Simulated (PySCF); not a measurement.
Hg(vinyl)2, C₄H₆Hg (singlet state).
Geometry (PBE0-D3(BJ)/def2-SVP, Å), atoms numbered from 1 in this order:
```
atom  x, y, z in Å
Hg1   -0.2963   -0.0698    0.0017
C2    -0.2808   -0.0636    2.0796
C3     0.4822   -0.8611    2.8365
H4    -0.9457    0.6392    2.6005
H5     1.1779   -1.5945    2.4123
H6     0.4502   -0.8219    3.9332
C7    -0.3102   -0.0737   -2.0763
C8     0.0163    0.9762   -2.8394
H9    -0.6106   -0.9966   -2.5914
H10    0.3294    1.9399   -2.4209
H11   -0.0125    0.9260   -3.9358
```

The calculation used TDDFT CAM-B3LYP/def2-SVPD, vertical, gas phase, core orbitals frozen in the response, def2 core potentials past Kr in PySCF 2.14.0, density-fitted response routines. Spin–orbit coupling is left out.

Kohn–Sham orbitals with the atoms that hold most of them (Löwdin shares over 4%, at most four atoms; ? is withheld):

```json
{"orbital": "HOMO-3", "ε (eV)": "-10.46", "atoms": "Hg1 32%, C2 16%, C7 16%, C3 9%"}
{"orbital": "HOMO-2", "ε (eV)": "-9.10", "atoms": "C2 21%, C7 21%, C3 21%, C8 21%"}
{"orbital": "HOMO-1", "ε (eV)": "-8.88", "atoms": "C8 21%, C3 21%, C7 20%, C2 20%"}
{"orbital": "HOMO", "ε (eV)": "-8.55", "atoms": "?"}
{"orbital": "LUMO", "ε (eV)": "?", "atoms": "?"}
{"orbital": "LUMO+1", "ε (eV)": "0.40", "atoms": "Hg1 53%, C7 9%, C2 9%, C8 8%"}
{"orbital": "LUMO+2", "ε (eV)": "1.53", "atoms": "Hg1 33%, C7 12%, C2 12%, C3 11%"}
```

Problem. Give the leading atoms of the LUMO.

Solution. Hg1 (bonded to 2 C) 44%; C3 (bonded to C and 2 H) 12%; C8 (bonded to C and 2 H) 12%; C2 (bonded to C, Hg and H) 12%. By element: mercury 44%, carbon 35% or more.

Problem. Give the leading atoms of the HOMO.

Solution. C7 (bonded to C, Hg and H) 25%; C2 (bonded to C, Hg and H) 25%; Hg1 (bonded to 2 C) 15%; C3 (bonded to C and 2 H) 8%. By element: carbon 58% or more, mercury 15%.

Problem. What is the LUMO energy, and the HOMO–LUMO gap?

Solution. ε(LUMO) = 0.18 eV; the gap is 8.73 eV (0.3209 hartree).

Problem. How does S1 compare with the orbital gap of 8.73 eV?

Solution. S1 is at 5.33 eV (f = 0.0021), 3.41 eV below the gap, made of HOMO→LUMO (95%). 

Problem. One configuration dominates each of S1, S2, S3, S4 and S5. Which, and how do the shares of the two leading atoms of either orbital change from the occupied to the empty one?

Solution. 
- S1 (5.33 eV, f 0.0021), HOMO→LUMO (95%): C7 25% → at most 12%, C2 25% → 12%, Hg1 15% → 44%, C3 8% → 12%; the Löwdin share of mercury is 15% in HOMO and 44% in LUMO
- S2 (5.59 eV, f 0.0013), HOMO→LUMO+1 (92%): C7 25% → 9%, C2 25% → 9%, Hg1 15% → 53%; the Löwdin share of mercury is 15% in HOMO and 53% in LUMO+1 (ligand-to-metal charge transfer by this measure)
- S3 (6.33 eV, f 0.223), HOMO-1→LUMO (88%): C8 21% → 12%, C3 21% → 12%, Hg1 at most 19% → 44%; the Löwdin share of mercury is at most 19% in HOMO-1 and 44% in LUMO
- S4 (6.36 eV, f 0.012), HOMO-1→LUMO+1 (85%): C8 21% → 8%, C3 21% → at most 9%, Hg1 at most 19% → 53%, C7 20% → 9%; the Löwdin share of mercury is at most 19% in HOMO-1 and 53% in LUMO+1
- S5 (6.59 eV, f 0.220), HOMO-2→LUMO+1 (86%): C2 21% → 9%, C7 21% → 9%, Hg1 at most 18% → 53%; the Löwdin share of mercury is at most 18% in HOMO-2 and 53% in LUMO+1

Löwdin shares depend on the basis, the more so with diffuse functions.

Run time: the TDDFT CAM-B3LYP/def2-SVPD run behind this (11 atoms in its input) took 46 s on one thread (processor not recorded).
